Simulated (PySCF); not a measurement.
Zero-point energy (kcal/mol) of eight silicon and germanium compounds: PBE-D3(BJ) beside TPSSh-D3(BJ), computed with PySCF for isolated molecules in the bases named; differences from unrounded values. The eight are the first of their class met in an unordered collection, after screening for sound electronic states; none was chosen by its value. Each level has its own optimised geometry.

```tsv
molecule	basis	TPSSh-D3(BJ)	PBE-D3(BJ)	difference
C₃H₁₁NOSi, SMILES CC(C)O[SiH2]N	def2-SVP	88.96	86.51	-2.45
chloro(ethenylsilyl)silane (C₂H₇ClSi₂), SMILES C=C[SiH2][SiH2]Cl	def2-SVP	49.30	47.59	-1.71
C3H6GeO, SMILES C#CC[O][GeH3]	def2-SVP	46.59	45.10	-1.50
3-silylpropanenitrile (C₃H₇NSi), SMILES N#CCC[SiH3]	def2-SVP	56.00	54.27	-1.73
CH₅F₂NSi₂, SMILES F[SiH2]/C=N/[SiH2]F	def2-SVP	38.61	37.14	-1.47
Si(F)2(SiH3)2 (F2H6Si3), SMILES F[Si](F)([SiH3])[SiH3]	def2-SVP	35.43	33.92	-1.51
1,3-oxasiletane-2,4-dione (C2H2O3Si), SMILES O=C1OC(=O)[SiH2]1	def2-SVP	24.10	23.20	-0.91
C4H10Si2, SMILES C#CCC([SiH3])[SiH3]	def2-SVP	72.04	69.67	-2.37
```

PBE-D3(BJ) lies below TPSSh-D3(BJ) in 8 and above it in 0 of the eight; the mean signed difference is -1.71 and the largest -2.45 kcal/mol.
